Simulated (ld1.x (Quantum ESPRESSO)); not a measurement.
## PBE TM dataset for Po (Z = 84), scalar-relativistic all-electron reference.

```
Element                 : polonium
Generator               : ld1.x (Quantum ESPRESSO) 7.5
Type                    : norm-conserving Troullier–Martins (Kleinman–Bylander form)
Functional              : PBE
Relativity              : scalar-relativistic
Frozen core             : [Xe] 4f14
Valence charge          : 16
Reference configuration : 5d10 6s2 6p4
Partial waves           : 6p (bound): rc 2.35 bohr; 5d (bound): rc 1.50 bohr; 6s (bound): rc 1.35 bohr
Local potential         : the s channel
Core correction         : Bessel-smoothed model core inside 1.00 bohr
```

- Cutoffs needed: 120 Ry and 200 Ry (the cutoffs (Ry, on a coarse ladder) from which the occupation-weighted sum of valence levels, in a spherical-Bessel basis at the reference potential, stays within 10 and 1 mRy of its value at 400 Ry)
- Ghost test: no extra level below or beside the all-electron valence levels (p, d, s, f tested) (spherical-Bessel basis up to 400 Ry, 20 bohr box)
- Largest excitation error: -91 meV (all-electron minus pseudo) for 5d9 6s2 6p5, out of 7 test configurations

Run time: the calculation behind this needed 1.8 s of wall time on one thread (processor not recorded).
